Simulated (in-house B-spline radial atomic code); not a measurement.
Configurations of the rutherfordium ion Rf³⁺, with energies counted from [Rn] 5f14 7s1. Method: Dirac-Hartree-Fock, average of configuration, Fermi nucleus of rms radius 5.95324 fm. Calculated with a B-spline radial code for spherical atoms. Energies include first-order Breit, QED and recoil terms.

Occupations are held fixed; configurations that lie above the ionisation limit could autoionise.

```tsv
configuration	E - E(ref) (eV)	highest orbital	its <r> (bohr)
[Rn] 5f14 11d1	27.067	11d5/2	22.92
[Rn] 5f13 7s1 8p1	38.849	8p3/2	6.352
[Rn] 5f13 6g1 7s1	45.836	6g7/2	10.85
[Xe] 4f14 5d10 5f14 6s2 6p5 7s1 9d1	63.74	9d5/2	12.3
[Xe] 4f14 5d10 5f14 6s2 6p5 7s1 9f1	65.62	9f7/2	16.8
[Xe] 4f14 5d10 5f14 6s2 6p5 7s1 9g1	67.386	9g7/2	27.61
[Xe] 4f14 5d10 5f14 6s2 6p5 7s1 11f1	67.393	11f7/2	28.79
[Xe] 4f14 5d9 5f14 6s2 6p6 7s2	184.62	7s1/2	2.685
[Xe] 4f14 5d9 5f14 6s2 6p6 7s1 9f1	212.19	9f7/2	16.74
[Xe] 4f14 5d9 5f14 6s2 6p6 7s1 11p1	212.38	11p3/2	19.18
[Xe] 4f14 5d9 5f14 6s2 6p6 7s1 11f1	213.97	11f7/2	28.71
[Xe] 4f14 5d9 5f14 6s2 6p6 7s1 10g1	214.48	10g7/2	34.71
```

Task: Order these further configurations by energy, lowest first.
A. [Xe] 4f14 5d10 5f14 6s2 6p5 7s1 8d1
B. [Rn] 5f14 10s1
C. [Xe] 4f14 5d10 5f14 6s2 6p5 7s1 11g1
D. [Xe] 4f14 5d10 5f14 6s2 6p5 7s1 7g1
E. [Xe] 4f14 5d10 5f14 6s2 6p5 7s1 8f1

Result: B (23.957 eV), A (60.787 eV), E (63.991 eV), D (65.615 eV), C (68.283 eV).

Task: How far above the reference does [Xe] 4f14 5d9 5f14 6s2 6p6 7s1 8p1 lie?

Result: 203.58 eV; its least bound orbital is 8p3/2 with <r> = 6.343 bohr.

Task: How far above the reference does [Xe] 4f14 5d9 5f14 6s2 6p6 7s1 11g1 lie?

Result: 214.86 eV; its least bound orbital is 11g7/2 with <r> = 42.55 bohr.

Task: How far above the reference does [Rn] 5f14 9s1 lie?

Result: 20.856 eV; its least bound orbital is 9s1/2 with <r> = 8.502 bohr.

Task: One of these lies 65.47 eV from the reference. Which?
A. [Rn] 5f14 10g1
B. [Rn] 5f13 7s1 7d1
C. [Xe] 4f14 5d10 5f14 6s2 6p5 7s1 10d1
D. [Rn] 5f13 7s1 8g1

Result: C.

Run times: 25 timed runs behind this needed 1.9 to 7.6 s of wall time each (median 2.5 s), on one thread (processor not recorded).
